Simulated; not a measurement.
Results of a calculation; reference values are marked as such.
Species: Cf. Configuration: [Rn] 5f9 7s2 7p1 (not the ground configuration).

Code: a radial shooting solver on a logarithmic mesh with Libxc functionals. Model: Dirac Kohn-Sham, BLYP, spin-unpolarised, spherical densities, point nucleus; open shells fill j = l - 1/2 first.

Energy parts (eV):
| part | energy |
|---|---|
| total | -900984.09 |
| kinetic | 1151067.73 |
| electron-nucleus | -2369525.84 |
| Hartree | 332193.26 |
| exchange-correlation | -14719.23 |

Orbitals (lengths in bohr, moments of r in powers of bohr; <r^-3> diverges for s and p1/2):
orbital	occ.	eigenvalue (eV)	<1/r>	<r^-3>	<r^2>
1s1/2	2	-135470.6	139.0	-	0.0002170
2s1/2	2	-25930.09	35.63	-	0.003165
2p1/2	2	-25040.66	35.45	-	0.002150
2p3/2	4	-19766.15	24.53	44570	0.003309
3s1/2	2	-6678.740	12.84	-	0.02055
3p1/2	2	-6276.881	12.71	-	0.01835
3p3/2	4	-5041.262	9.808	11370	0.02440
3d3/2	4	-4426.099	9.713	2037	0.01816
3d5/2	6	-4185.476	9.171	1506	0.01974
4s1/2	2	-1766.696	5.502	-	0.09406
4p1/2	2	-1582.815	5.380	-	0.09314
4p3/2	4	-1250.476	4.386	3107	0.1193
4d3/2	4	-964.5398	4.213	529.7	0.1167
4d5/2	6	-905.0104	4.022	380.3	0.1247
4f5/2	6	-528.2757	3.778	97.58	0.1142
4f7/2	8	-511.9615	3.706	90.51	0.1179
5s1/2	2	-407.2319	2.486	-	0.3884
5p1/2	2	-332.6114	2.370	-	0.4161
5p3/2	4	-248.0029	1.992	786.7	0.5333
5d3/2	4	-139.9071	1.773	114.2	0.6508
5d5/2	6	-127.3322	1.697	80.50	0.6993
6s1/2	2	-61.5165	1.043	-	1.867
6p1/2	2	-39.2930	0.9253	-	2.327
6p3/2	4	-25.6959	0.7607	117.8	3.257
5f5/2	6	-10.6617	1.183	10.78	1.565
5f7/2	3	-8.9538	1.147	9.667	1.683
7s1/2	2	-5.5670	0.3526	-	14.45
7p1/2	1	-2.1900	0.2638	-	26.04
7p3/2	0	-1.3320	0.2130	7.133	39.69

The highest occupied level is 7p1/2 at -2.190 eV. The density falls to 0.001 e/bohr^3 at r = 5.36 bohr. Summed over all electrons, <r^2> = 105.4 bohr^2, which gives a Langevin (diamagnetic) susceptibility term of -83.5 x 10^-6 cm^3/mol.

The run behind this took 0.23 s of wall time on one thread (processor not recorded).
